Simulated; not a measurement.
Stretching the P1–N2 bond in PN (multiplicity 1 held). Energies count from the point at 1.483 Å.


R- and RO- levels are restricted; in cc, def2 and unpolarised 6-31G sets they are followed outwards from rest. U- levels take the lowest unrestricted solution at each point, which mixes spins at long bonds. Active spaces are followed from rest. Of the coupled-cluster curves, these end over 12 kcal/mol above U-CCSD(T), on another limit or by the restricted method's failure: R-CCSDT(Q)/cc-pV(D+d)Z. Curves can end on different states.

Frozen-core correlation.

Run with an electronic-structure code (Gaussian basis) for Hartree–Fock, density functionals and correlated methods.

Energies in kcal/mol.

```tsv
R (Å)	U-MP2/cc-pV(D+d)Z	U-CCSD/cc-pV(D+d)Z	U-CCSD(T)/cc-pV(D+d)Z	R-CCSDT(Q)/cc-pV(D+d)Z	FIC-MRCISD+Q on CASSCF(10,8)/cc-pV(D+d)Z
1.186	117.5	141.3	144.2	146.4	146.6
1.334	2.0	28.2	29.4	31.4	31.5
1.483	0.0	0.0	0.0	0.0	0.0
1.631	19.4	10.2	8.8	6.1	6.1
1.779	39.5	34.2	32.8	26.5	26.8
2.002	66.7	68.6	70.4	59.8	61.4
2.224	86.7	90.4	94.6	83.9	87.7
2.595	95.4	104.8	111.5	166.3	108.2
2.965	96.4	107.4	115.0	317.5	114.0
3.410	96.8	108.1	115.8	468.2	115.9
4.003	97.0	108.4	116.2	618.5	116.7
4.745	97.2	108.6	116.4	775.2	117.0
5.931	97.3	108.6	116.5	1005.1	117.0
```

Doubts at one or more of the structures used: a spin-contaminated determinant (U-MP2/cc-pV(D+d)Z, U-CCSD/cc-pV(D+d)Z, U-CCSD(T)/cc-pV(D+d)Z); T1 above 0.05 (U-CCSD/cc-pV(D+d)Z, U-CCSD(T)/cc-pV(D+d)Z, R-CCSDT(Q)/cc-pV(D+d)Z); the program's own flag: large difference (U-CCSD/cc-pV(D+d)Z, U-CCSD(T)/cc-pV(D+d)Z); a restricted determinant that unrestricted orbitals would lower (R-CCSDT(Q)/cc-pV(D+d)Z); other coupled-cluster roots lie near (R-CCSDT(Q)/cc-pV(D+d)Z).

The program is a quantum-chemistry and plane-wave code.
